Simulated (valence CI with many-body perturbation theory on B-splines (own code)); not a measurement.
**E1 transitions of Lr88+**

Level of theory: relativistic CI+MBPT: five valence electrons over a frozen Dirac-Fock core [Ne], a basis of 11 s, 11 p, 10 d, 8 f, 5 g, 2 h functions for each j, with the one-electron correlation potential Σ1, the two-electron term Σ2, the three-electron term Σ3, Breit, model QED; selected CI, second order for the rest, scaled by the run's own slope (own B-spline code, finite nucleus).

No measured spectrum was set against this ion. As an estimate, large intervals hold to a few tenths of a per cent, small ones and those within an open d or f shell to about a per cent. Among the levels kept, up to 3600 cm⁻¹ of a level comes from second order outside the variational space, and about a tenth of that is noise between levels of different J, which matters for small intervals.

Lines 201 to 250 of 574 in falling wavelength, among levels below 5009.5 eV, chosen from the strongest by gf and those to the six lowest levels. Wavelengths and rates use the calculated energies. Electric multipoles are in the length gauge, E1 and E2 with the static RPA response of the core. Weak lines are less certain than strong ones. Lines between different terms over intervals too small for the method are left out, as are lines whose strength nearly cancels. The highest levels of a list are the least certain.

Levels are named by their leading jj configuration (3d3/2^4 stands for four electrons in 3d with j = 3/2), which in mixed levels can hold well under half, so a name can repeat and another be missing. Letters in brackets count levels of one name in rising energy.

```csv
λ vac (Å),Upper,Lower,A (s⁻¹),S (a.u.)
5.821,(3s 3p1/2 3p3/2^2 3d3/2) J=5/2 [a],(3s^2 3p1/2 3p3/2 3d3/2) J=3/2 [b],3.50e+12,2.04e-03
5.817,(3s 3p1/2 3p3/2^2 3d3/2) J=5/2 [c],(3s^2 3p1/2 3p3/2 3d3/2) J=3/2 [c],2.97e+12,1.73e-03
5.806,(3s 3p1/2 3p3/2^2 3d5/2) J=7/2 [a],(3s^2 3p1/2 3p3/2 3d5/2) J=7/2 [a],8.07e+12,6.24e-03
5.806,(3s 3p1/2 3p3/2^2 3d3/2) J=7/2 [b],(3s^2 3p1/2 3p3/2 3d3/2) J=5/2 [b],2.28e+12,1.76e-03
5.806,(3s 3p1/2 3p3/2^2 3d3/2) J=1/2 [a],(3s^2 3p1/2 3p3/2 3d3/2) J=1/2 [a],7.67e+12,1.48e-03
5.805,(3s 3p1/2 3p3/2^2 3d3/2) J=3/2 [a],(3s^2 3p1/2 3p3/2 3d3/2) J=3/2 [a],5.52e+12,2.13e-03
5.795,(3s 3p1/2 3p3/2^2 3d3/2) J=3/2 [e],(3s^2 3p1/2 3p3/2 3d3/2) J=1/2 [c],7.42e+12,2.85e-03
5.792,(3p1/2^2 3p3/2^2 3d3/2) J=7/2,(3s 3p1/2^2 3p3/2 3d3/2) J=5/2 [b],4.30e+12,3.30e-03
5.790,(3s 3p1/2 3p3/2^2 3d3/2) J=5/2 [a],(3s^2 3p1/2 3p3/2 3d3/2) J=5/2 [a],3.33e+12,1.91e-03
5.782,(3s 3p1/2 3p3/2^2 3d5/2) J=7/2 [b],(3s^2 3p1/2 3p3/2 3d5/2) J=7/2 [b],1.62e+12,1.23e-03
5.779,(3s 3p1/2 3p3/2^3) J=3/2 [a],(3s^2 3p1/2 3p3/2^2) J=5/2,5.15e+11,1.96e-04
5.772,(3s 3p1/2 3p3/2^2 3d5/2) J=1/2 [a],(3s^2 3p1/2 3p3/2 3d5/2) J=3/2 [a],1.14e+13,2.17e-03
5.772,(3s 3p1/2 3p3/2^2 3d5/2) J=11/2,(3s^2 3p1/2 3p3/2 3d5/2) J=9/2,9.11e+12,1.04e-02
5.770,(3s 3p1/2^2 3p3/2 3d3/2) J=5/2 [a],(3s^2 3p1/2^2 3d3/2) J=3/2,1.91e+11,1.09e-04
5.765,(3s 3p1/2 3p3/2^2 3d5/2) J=9/2 [b],(3s^2 3p1/2 3p3/2 3d5/2) J=9/2,6.56e+12,6.21e-03
5.765,(3s 3p1/2 3p3/2^2 3d5/2) J=7/2 [b],(3s^2 3p1/2 3p3/2 3d5/2) J=5/2 [b],4.74e+12,3.58e-03
5.764,(3s 3p1/2^2 3p3/2 3d3/2) J=3/2 [a],(3s^2 3p1/2^2 3d3/2) J=3/2,1.29e+12,4.89e-04
5.759,(3s 3p1/2 3p3/2^2 3d3/2) J=5/2 [a],(3s^2 3p1/2 3p3/2 3d3/2) J=3/2 [a],6.06e+12,3.43e-03
5.759,(3s 3p1/2^2 3p3/2 3d5/2) J=5/2,(3s^2 3p1/2^2 3d5/2) J=5/2,4.67e+12,2.64e-03
5.757,(3s 3p1/2^2 3p3/2^2) J=5/2,(3s^2 3p1/2^2 3p3/2) J=3/2,6.56e+12,3.71e-03
5.754,(3s 3p1/2 3p3/2^2 3d5/2) J=9/2 [c],(3s^2 3p1/2 3p3/2 3d5/2) J=7/2 [b],9.87e+12,9.28e-03
5.750,(3s 3p1/2^2 3p3/2 3d3/2) J=1/2 [a],(3s^2 3p1/2^2 3d3/2) J=3/2,2.02e+11,3.79e-05
5.746,(3s 3p1/2 3p3/2^2 3d3/2) J=5/2 [e],(3s^2 3p1/2 3p3/2 3d3/2) J=3/2 [c],7.38e+12,4.15e-03
5.743,(3s 3p1/2 3p3/2^2 3d3/2) J=7/2 [a],(3s^2 3p1/2 3p3/2 3d3/2) J=5/2 [a],1.57e+13,1.17e-02
5.738,(3s 3p1/2 3p3/2^2 3d3/2) J=7/2 [c],(3s^2 3p1/2 3p3/2 3d3/2) J=5/2 [b],2.13e+13,1.59e-02
5.737,(3s 3p1/2 3p3/2^3) J=3/2 [a],(3s^2 3p1/2 3p3/2^2) J=3/2,1.91e+13,7.12e-03
5.737,(3s 3p1/2 3p3/2^2 3d5/2) J=3/2 [b],(3s^2 3p1/2 3p3/2 3d5/2) J=5/2 [b],5.30e+12,1.98e-03
5.736,(3s 3p1/2 3p3/2 3d3/2^2) J=3/2 [g],(3s^2 3p1/2 3d3/2^2) J=3/2,9.67e+12,3.60e-03
5.734,(3s 3p1/2 3p3/2^2 3d3/2) J=9/2,(3s^2 3p1/2 3p3/2 3d3/2) J=7/2,1.71e+13,1.59e-02
5.732,(3s 3p1/2^2 3p3/2 3d5/2) J=7/2 [a],(3s^2 3p1/2^2 3d5/2) J=5/2,7.45e+11,5.54e-04
5.731,(3s 3p1/2 3p3/2^2 3d5/2) J=5/2 [d],(3s^2 3p1/2 3p3/2 3d5/2) J=3/2 [b],3.31e+12,1.85e-03
5.730,(3s 3p1/2 3p3/2^2 3d5/2) J=7/2 [c],(3s^2 3p1/2 3p3/2 3d5/2) J=5/2 [b],9.09e+12,6.75e-03
5.728,(3s 3p1/2 3p3/2^2 3d3/2) J=3/2 [f],(3s^2 3p1/2 3p3/2 3d3/2) J=3/2 [c],3.31e+12,1.23e-03
5.723,(3s 3p1/2 3p3/2^2 3d5/2) J=3/2 [c],(3s^2 3p1/2 3p3/2 3d5/2) J=1/2,1.05e+13,3.88e-03
5.721,(3s 3p1/2 3p3/2^2 3d5/2) J=5/2 [a],(3s^2 3p1/2 3p3/2 3d5/2) J=3/2 [a],9.02e+12,5.00e-03
5.719,(3p1/2^2 3p3/2^2 3d3/2) J=1/2,(3s 3p1/2^2 3p3/2 3d3/2) J=1/2 [b],1.80e+13,3.32e-03
5.719,(3s 3p1/2 3p3/2^2 3d5/2) J=5/2 [c],(3s^2 3p1/2 3p3/2 3d5/2) J=5/2 [b],9.95e+12,5.51e-03
5.714,(3s 3p1/2^2 3p3/2 3d5/2) J=3/2 [a],(3s^2 3p1/2^2 3d5/2) J=5/2,3.31e+12,1.22e-03
5.712,(3s 3p1/2 3p3/2^2 3d3/2) J=1/2 [c],(3s^2 3p1/2 3p3/2 3d3/2) J=3/2 [c],1.06e+13,1.95e-03
5.711,(3s 3p1/2 3p3/2 3d3/2^2) J=3/2 [g],(3s^2 3p1/2 3d3/2^2) J=1/2,6.37e+12,2.34e-03
5.708,(3s 3p1/2 3p3/2^2 3d3/2) J=3/2 [b],(3s^2 3p1/2 3p3/2 3d3/2) J=3/2 [b],6.93e+12,2.55e-03
5.708,(3s 3p1/2 3p3/2^2 3d5/2) J=3/2 [a],(3s^2 3p1/2 3p3/2 3d5/2) J=5/2 [a],1.53e+13,5.62e-03
5.707,(3s^2 3p3/2 3d3/2^2) J=3/2 [a],(3s^2 3p1/2 3p3/2 3d3/2) J=3/2 [c],1.09e+13,3.98e-03
5.704,(3s 3p1/2 3p3/2^2 3d5/2) J=7/2 [b],(3s^2 3p1/2 3p3/2 3d5/2) J=5/2 [a],7.70e+12,5.65e-03
5.703,(3s 3p1/2 3p3/2^2 3d5/2) J=5/2 [b],(3s^2 3p1/2 3p3/2 3d5/2) J=5/2 [a],3.56e+12,1.96e-03
5.702,(3s 3p1/2 3p3/2^2 3d3/2) J=3/2 [b],(3s^2 3p1/2 3p3/2 3d3/2) J=1/2 [b],7.70e+12,2.82e-03
5.701,(3s 3p1/2 3p3/2^2 3d5/2) J=5/2 [e],(3s^2 3p1/2 3p3/2 3d5/2) J=3/2 [b],1.17e+13,6.40e-03
5.698,(3s 3p1/2 3p3/2^2 3d5/2) J=1/2 [c],(3s^2 3p1/2 3p3/2 3d5/2) J=1/2,8.97e+12,1.64e-03
5.696,(3s 3p1/2 3p3/2^3) J=1/2,(3s^2 3p1/2 3p3/2^2) J=1/2,2.06e+13,3.76e-03
5.695,(3s 3p1/2 3p3/2^2 3d5/2) J=5/2 [d],(3s^2 3p1/2 3p3/2 3d5/2) J=7/2 [b],7.21e+12,3.94e-03
```

Timing: the calculation behind this took 2.5 min (wall time) on one thread of Arm Neoverse V1. The host was shared with other jobs.
